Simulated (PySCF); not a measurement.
C2H3F3Si2, SMILES F[Si](F)(F)C#C[SiH3]. Heavy atoms are numbered as in [SiH3:1][C:2]#[C:3][Si:4]([F:5])([F:6])[F:7]. Hydrogens are named by the atom that carries them.

Coordinates come from a PBE0-D3(BJ)/def2-SVP optimisation. This is a generated structure with no PubChem entry under its InChIKey; it may be hypothetical.

All values below come from r2SCAN/def2-TZVP (PySCF).

Atomic charges (e), one atom of each kind:

```tsv
atom	meta-Löwdin	IAO	Löwdin	Mulliken
Si1 (SiH3)	0.51	0.65	0.31	0.33
C2	-0.20	-0.25	-0.16	-0.14
C3	-0.34	-0.40	-0.15	-0.29
Si4	1.69	1.86	-0.08	1.01
F5	-0.48	-0.52	0.05	-0.29
H on Si1	-0.07	-0.10	-0.02	-0.02
```

Question: Give the Mayer and Wiberg (Löwdin basis) orders of the bonds. (Estimate from the structure and the level; the computed values follow.)

Answer: 
```
bond    Mayer  Wiberg
------  -----  ------
Si1–C2   0.93    1.20
C2–C3    2.61    2.81
C3–Si4   1.04    1.13
Si4–F5   1.14    1.73
Si4–F6   1.14    1.73
Si4–F7   1.14    1.73
```
